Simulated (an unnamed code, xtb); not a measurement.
One start relaxed at several levels (xtb for GFN2-xTB, else the unnamed code in def2-TZVP; correlated levels with the program's default frozen cores; the unnamed code runs restricted): silicon dioxide molecule (intended: SMILES O=[Si]=O), every atom displaced at random, sigma 0.10 A.

```xyz
3

O     -0.0254    -1.1356     1.0981
Si    -0.0213    -0.0147    -0.0181
O      0.0467     1.1503    -1.0800
```
Charge 0, spin multiplicity 1.

CCSD(T) started from a stationary point reached with frozen-core MP2/def2-TZVP. Bonds are judged by distance (1.2 times the sum of covalent radii, 1.32 for bridging hydrogen, 1.5 where pieces are held stiffly; atoms across a flat four-ring of two O, N, S or halogen bridges, and doubly bridged s-block atoms, are not joined).

| level | first stationary point | lowering from it (kcal/mol) | final structure | point group | O–Si bonds (Å) | lowest mode (cm⁻¹) | rough cost (core-s, shared machine) |
|---|---|---|---|---|---|---|---|
| GFN2-xTB | minimum | 0.0 | same bonds | D∞h | 1.491 | 342 | - |
| r2SCAN | minimum | 0.0 | same bonds | D∞h | 1.513 | 287 | 50 |
| MP2 | minimum | 0.0 | same bonds | D∞h | 1.524 | 282 | 60 |
| CCSD(T) | minimum | 0.0 | same bonds | D∞h | ? | ? | 700 (from a pre-relaxed start) |

Question: Estimate the withheld CCSD(T) entries.

Answer: 
- CCSD(T), O–Si bonds (Å): 1.517
- CCSD(T), lowest mode (cm⁻¹): 281

CCSD(T): The T1 diagnostic is 0.024, a warning sign for a single-reference method.
